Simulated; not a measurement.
Reactions of AlH₅OSSi, SMILES `[AlH2][O][SiH2]S`.

Isolated molecules relaxed with PBE0-D4/def2-TZVP; ΔE leaves out vibrations. CBS: MP2 limit from def2 TZ/QZ plus the TZ coupled-cluster correction, frozen cores. This one scheme is used for every species. Double bonds are as drawn, so ΔE can hold a change between cis and trans. For Br outer-core shells are correlated without core-valence functions, which leaves a few kJ/mol of doubt a bond. Scalar relativity is left out up to krypton. Each species was taken in one conformer, which may not be the lowest. Close contacts that the SMILES don't draw, and that count in the energies: Al···F 2.08 Å in `C=C(F)[SiH2][O][AlH2]`.

Problem. Order these by ΔE at CCSD(T)/CBS, lowest first. (An estimate is asked.)
A. `[AlH2][O][SiH2]S` + `O[SiH2]O[SiH](F)F` → `O[SiH2][O][AlH2]` + `F[SiH](F)O[SiH2]S`
B. `[AlH2][O][SiH2]S` + `O[SiH2]F` → `O[SiH](F)[SiH2]S` + `[OH][AlH2]`
C. `[AlH2][O][SiH2]S` + `N[SiH3]` → `[SiH3]N[SiH2]S` + `[OH][AlH2]`
D. `[AlH2][O][SiH2]S` + `BCC[SiH3]` → `BC[SiH2]S` + `[AlH2][O]C[SiH3]`
E. `[AlH2][O][SiH2]S` + `CCCO` → `CC[CH](O)[AlH2]` + `O[SiH2]S`
F. `[AlH2][O][SiH2]S` + `BO` → `BO[SiH2]S` + `[OH][AlH2]`
G. `[AlH2][O][SiH2]S` + `C/C=C(\C)Br` → `C/C=[C](\[AlH2])Br` + `CO[SiH2]S`
H. `[AlH2][O][SiH2]S` + `C=C(F)C(=C)F` → `C=C(F)[SiH2][O][AlH2]` + `C=C(F)S`

Solution. A (+4.2 kJ/mol), F (+31.4 kJ/mol), C (+52.6 kJ/mol), H (+92.2 kJ/mol), B (+130.7 kJ/mol), D (+166.4 kJ/mol), E (+195.2 kJ/mol), G (+222.7 kJ/mol).

Largest T1 diagnostic: 0.014, for `BO`.

Wall times of runs on species here (5 to 14 atoms): PBE0-D4/def2-TZVP relaxation (23 runs), 2.9 to 96 s each on 2 to 4 threads, plus one NVIDIA H100 GPU for one of the runs; PBE0-D4/def2-TZVP vibrational analysis (14 runs), 13 s to 3.6 min each on 2 to 4 threads, plus one NVIDIA H100 GPU for one of the runs. They ran on various AMD EPYC, Arm Neoverse and Intel Xeon processors (where recorded). Some hosts and some GPUs were shared with other jobs. The program was a development build.
